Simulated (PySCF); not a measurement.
GeH6O2Si, SMILES [GeH]([OH])([OH])[SiH3]. Heavy atoms are numbered as in [OH:1][GeH:2]([OH:3])[SiH3:4]. Hydrogens are named by the atom that carries them.

Geometry optimised at TPSSh-D3(BJ)/def2-SVP. This is a generated structure with no PubChem entry under its InChIKey; it may be hypothetical. Other conformers were not sampled.

The numbers are results of PBE/def2-TZVP (PySCF), not measurements.

ESP charges are fitted to the potential on shells at 1.4 to 2.0 van der Waals radii. Atomic charges (e), one atom of each kind:

```csv
atom,Löwdin,meta-Löwdin,IAO,ESP fit,Mulliken
O1 (OH),-0.24,-0.71,-0.75,-0.66,-0.52
Ge2 (GeH),0.19,0.81,0.87,0.58,0.48
Si4 (SiH3),0.09,0.16,0.24,0.00,-0.03
H on O1,0.16,0.34,0.35,0.40,0.30
H on Ge2,-0.05,-0.07,-0.10,-0.06,-0.01
H on Si4,-0.02,-0.05,-0.08,0.00,-0.01
```
